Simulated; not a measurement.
Kinetic energies: the exact non-interacting value of the Kohn-Sham orbitals and orbital-free approximations, as 100 (|E| - |E exact|)/|E exact|, negative where the magnitude is too small. Species: Sr [Kr] 5s2; Bh [Rn] 5f14 6d5 7s2. Method: non-relativistic Kohn-Sham, r2SCAN, spin-polarised, spherical densities, point nucleus; meta-GGA in the generalised Kohn-Sham scheme; computed with a radial shooting solver on a logarithmic mesh with Libxc functionals. Every spin shell is full or empty, so the densities are truly spherical. Functionals are evaluated on that one density, not self-consistently.

| functional | Sr | Bh |
|---|---|---|
| exact (hartree) | 3131.71 | 36733.7 |
| Thomas-Fermi | -5.75 | -4.18 |
| von Weizsacker | -54.45 | -67.90 |
| TF + vW/9 | -0.69 | -0.62 |
| TF + vW/5 | +3.36 | +2.24 |
| LC94 | +0.07 | +0.05 |
| APBEK | +0.15 | +0.06 |
| revAPBEK | +0.35 | +0.18 |
| LKT | +21.37 | +14.29 |
| PG1 | +16.87 | +11.11 |
| Ernzerhof | -0.36 | -0.44 |

Timing: of two timed runs behind this, the shorter needed 0.18 s of wall time and the longer 0.39 s, on one thread (processor not recorded).
